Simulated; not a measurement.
Results at the PBE0-D4/def2-TZVP geometry: LUMO energy (PBE/def2-TZVPP) -0.86 eV; LUMO energy (B3LYP/def2-TZVPP) -0.23 eV; HOMO energy (PBE/def2-TZVPP) -5.97 eV.

Each molecule was computed in one conformer, which needn't be the lowest.

Question: Which molecule gave them?
A. `OC(F)[SiH3]`
B. `C[SiH](S)[SeH]`
C. `S[SiH2]C[SeH]`
D. `OB(Cl)C=S`

Answer: B. The others give `S[SiH2]C[SeH]`: -1.09, -0.47, -5.57; `OC(F)[SiH3]`: -0.37, 0.17, -6.97; `OB(Cl)C=S`: -4.42, -3.72, -5.97.

B3LYP here is the variant with VWN-RPA as its local correlation; programs differ in this.

Wall times of runs on species here: PBE0-D4/def2-TZVP vibrational analysis (2 runs), 2.2 to 2.4 min each. They ran on 2 threads of Arm Neoverse V1. Shared hosts; development build.
